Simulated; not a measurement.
Md44+, configuration [Kr] 4d10 4f11 (the NIST ground configuration). All-electron calculation, non-relativistic Kohn-Sham, LDA (Slater exchange, Perdew-Wang correlation), spin-unpolarised, spherical densities, point nucleus; relativity is left out, which matters for an element this heavy. Program: a radial shooting solver on a logarithmic mesh with Libxc functionals.

Unscreened Slater integrals over Kohn-Sham orbitals (hartree). Empty in this configuration: 5s.

\begin{tabular}{lr}
integral & value \\ \hline
F0(4f,4f) & 3.2723 \\
F2(4f,4f) & 1.7444 \\
F4(4f,4f) & 1.1411 \\
F6(4f,4f) & 0.83578 \\
F0(4f,4d) & 3.0873 \\
F2(4f,4d) & 1.5346 \\
F4(4f,4d) & 0.99335 \\
G1(4f,4d) & 1.5535 \\
G3(4f,4d) & 1.0756 \\
G5(4f,4d) & 0.79133 \\
F0(4f,4p) & 3.0240 \\
F2(4f,4p) & 1.4992 \\
G2(4f,4p) & 1.1252 \\
G4(4f,4p) & 0.83727 \\
F0(4f,4s) & 3.0042 \\
G3(4f,4s) & 0.93038 \\
F0(4f,5s) & 1.9743 \\
G3(4f,5s) & 0.17357 \\
F0(4d,4d) & 2.9810 \\
F2(4d,4d) & 1.5274 \\
F4(4d,4d) & 1.0386 \\
F0(4d,4p) & 2.9252 \\
F2(4d,4p) & 1.5032 \\
G1(4d,4p) & 1.8277 \\
G3(4d,4p) & 1.1804 \\
F0(4d,4s) & 2.9064 \\
G2(4d,4s) & 1.3898 \\
F0(4d,5s) & 1.9443 \\
G2(4d,5s) & 0.19568 \\
F0(4p,4p) & 2.8823 \\
F2(4p,4p) & 1.5114 \\
F0(4p,4s) & 2.8649 \\
G1(4p,4s) & 1.9340 \\
F0(4p,5s) & 1.9311 \\
G1(4p,5s) & 0.19293 \\
F0(4s,4s) & 2.8497 \\
F0(4s,5s) & 1.9261 \\
G0(4s,5s) & 0.14135 \\
F0(5s,5s) & 1.6108 \\
\end{tabular}

Derived for the open shells (J is the average intra-shell exchange parameter used in DFT+U). 4f: F4/F2 = 0.654, F6/F2 = 0.479, J = (286 F2 + 195 F4 + 250 F6)/6435 = 0.1446 hartree.

The run behind this took 0.08 s of wall time on one thread (processor not recorded).
